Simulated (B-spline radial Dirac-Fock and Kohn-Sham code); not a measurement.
**Subshell photoionisation cross sections of Cf against photon energy**

System: neutral californium in the configuration [Rn] 5f10 7s2.

The run's input, task.json:

```json
{"items": [{
  "Z": 98,
  "q": 0,
  "cfg": [[1, 0, 2], [2, 0, 2], [2, 1, 6], [3, 0, 2], [3, 1, 6], [3, 2, 10], [4, 0, 2], [4, 1, 6], [4, 2, 10], [4, 3, 14], [5, 0, 2], [5, 1, 6], [5, 2, 10], [5, 3, 10], [6, 0, 2], [6, 1, 6], [7, 0, 2]],
  "A": 251,
  "rrms": 5.8435,
  "do": ["binding", "quiet", "photo", "scan"],
  "hv": [21.22, 40.81, 60, 80, 100, 150, 200, 300, 400, 600, 800, 1000, 1253.6, 1486.9, 2000, 2984.4, 4000, 5414.7, 6000, 8047.8, 9251.7, 12000, 15000, 17479.3, 22162.9, 30000, 40000, 59318.2, 80000, 100000, 150000, 200000]
}]}
```

Command: `python xray_run.py task.json out`

Level of theory: Dirac-Hartree-Slater photoionisation with all multipoles and Dirac-Fock thresholds; an atomic code on a B-spline grid. Values are in kb per electron; a dash marks an energy below the computed threshold. Values for outer subshells far above threshold carry numerical ripple of a few per cent.

| hν (eV) | 2s | 3s | 4p1/2 | 5p1/2 | 6p1/2 |
| --- | --- | --- | --- | --- | --- |
| 60 | – | – | – | – | 1180 |
| 80 | – | – | – | – | 477 |
| 100 | – | – | – | – | 242 |
| 150 | – | – | – | – | 72.5 |
| 200 | – | – | – | – | 31.2 |
| 300 | – | – | – | – | 10.4 |
| 400 | – | – | – | 39.2 | 5.37 |
| 600 | – | – | – | 12.8 | 2.63 |
| 800 | – | – | – | 8.32 | 1.80 |
| 1000 | – | – | – | 6.67 | 1.40 |
| 1253.6 | – | – | – | 5.43 | 1.08 |
| 1486.9 | – | – | – | 4.58 | 0.882 |
| 2000 | – | – | 8.21 | 3.36 | 0.617 |
| 2984.4 | – | – | 6.45 | 2.12 | 0.380 |
| 4000 | – | – | 4.79 | 1.41 | 0.248 |
| 5414.7 | – | – | 3.22 | 0.900 | 0.154 |
| 6000 | – | – | 2.79 | 0.769 | 0.131 |
| 8047.8 | – | 3.73 | 1.77 | 0.472 | 0.0805 |
| 9251.7 | – | 3.07 | 1.39 | 0.367 | 0.0626 |
| 12000 | – | 2.06 | 0.865 | 0.226 | 0.0383 |
| 15000 | – | 1.42 | 0.564 | 0.146 | 0.0249 |
| 17479.3 | – | 1.08 | 0.415 | 0.107 | 0.0182 |
| 22162.9 | – | 0.704 | 0.251 | 0.0647 | 0.0110 |
| 30000 | 1.46 | 0.391 | 0.127 | 0.0328 | 0.00556 |
| 40000 | 0.864 | 0.218 | 0.0651 | 0.0168 | 0.00284 |
| 59318.2 | 0.391 | 0.0942 | 0.0247 | 0.00637 | 0.00108 |
| 80000 | 0.206 | 0.0484 | 0.0115 | 0.00297 | 0.000504 |
| 100000 | 0.125 | 0.0291 | 0.00643 | 0.00166 | 0.000282 |
| 150000 | 0.0488 | 0.0113 | 0.00219 | 0.000567 | 9.64e-05 |
| 200000 | 0.0247 | 0.00569 | 0.00102 | 0.000264 | 4.48e-05 |

At 200000 eV the multipoles beyond E1 give 25.5 % of 2s, 26.6 % of 3s, 45.7 % of 4p1/2, 45.7 % of 5p1/2, 45.6 % of 6p1/2.
